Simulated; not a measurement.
Reaction (formal exchange of groups at the Al–Se bond): `B[Se][AlH][CH3]` + `C=C(C)C=O` → `C=[C](C)[AlH][CH3]` + `B[Se]C=O`

Program: an electronic-structure code. Geometries: PBE0-D4/def2-TZVP. ΔE: electronic, gas phase. CCSD(T)/CBS is the MP2 limit (def2-TZVPP, def2-QZVPP) plus CCSD(T) − MP2 in def2-TZVPP, frozen cores. Functionals use def2-TZVPP. For Se outer-core shells are correlated without core-valence functions, which leaves a few kJ/mol of doubt a bond. Scalar relativity is left out up to krypton. Each species was taken in one conformer, which may not be the lowest. Close contacts that the SMILES don't draw, and that count in the energies: H···Al 1.94 Å in `B[Se][AlH][CH3]`.

| level | ΔE (kcal/mol) |
| --- | --- |
| PBE0 | 35.2 |
| MP2/def2-TZVPP | 35.3 |
| SCS-MP2/def2-TZVPP | 33.9 |
| CCSD/CBS(def2) | 35.5 |

Task: What does CCSD(T)/CBS give? (Estimate.)

Result: The calculation gave: +35.6 kcal/mol. The listed levels differ from it by -0.4, -0.3, -1.7, -0.1 kcal/mol.

Largest T1 diagnostic among the species: 0.016.

In def2-TZVPP, CCSD(T) changes the Hartree–Fock value by +1.4 kcal/mol (the triples alone add +0.2 kcal/mol) and MP2 changes it by +2.4 kcal/mol. From PBE to PBE0 (25 % exact exchange), in def2-TZVPP and without D4, ΔE moves by +2.4 kcal/mol.

CCSD(T)/CBS has its own doubt, a few kJ/mol and more with outer-core shells, so smaller differences from it don't rank the levels.

Wall times of runs on species here (7 to 14 atoms): PBE0-D4/def2-TZVPP single point (4 runs), 2.2 to 4.1 s each; MP2/def2-QZVPP single point (4 runs), 18 to 27 s each; CCSD(T)/def2-TZVPP single point (4 runs), 1.8 to 2.8 min each; PBE0-D4/def2-TZVP vibrational analysis (2 runs), 2 to 2.1 min each. They ran on 2 to 4 threads of Arm Neoverse V1 or Arm Neoverse V2. The hosts were shared, and the program was a development build.
